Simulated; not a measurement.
Species: Pu V. Configuration: [Xe] 4f14 5d10 5f4 6s1.5 6p6 6d0.5 (fractional occupations, a model configuration). Method: scalar-relativistic Kohn-Sham, SCAN, spin-polarised, spherical densities, finite nucleus; open shells are filled with parallel spins first (spin-orbit coupling, left out, can overturn this in heavy ions); meta-GGA in the generalised Kohn-Sham scheme; Fermi nuclear charge, rms radius 5.8948 fm; computed with a radial shooting solver on a logarithmic mesh with Libxc functionals.

X-ray form factor f0, the Fourier transform of the density (f0(0) = 90):

sin(theta)/lambda (1/angstrom),f0 (electrons)
0.05,89.127
0.1,86.675
0.15,83.071
0.2,78.841
0.25,74.451
0.3,70.220
0.4,62.755
0.5,56.599
0.6,51.379
0.8,42.864
1,36.362
1.25,30.142
1.5,25.187
2,18.207

Timing: the calculation behind this needed 0.4 s of wall time on one thread (processor not recorded).
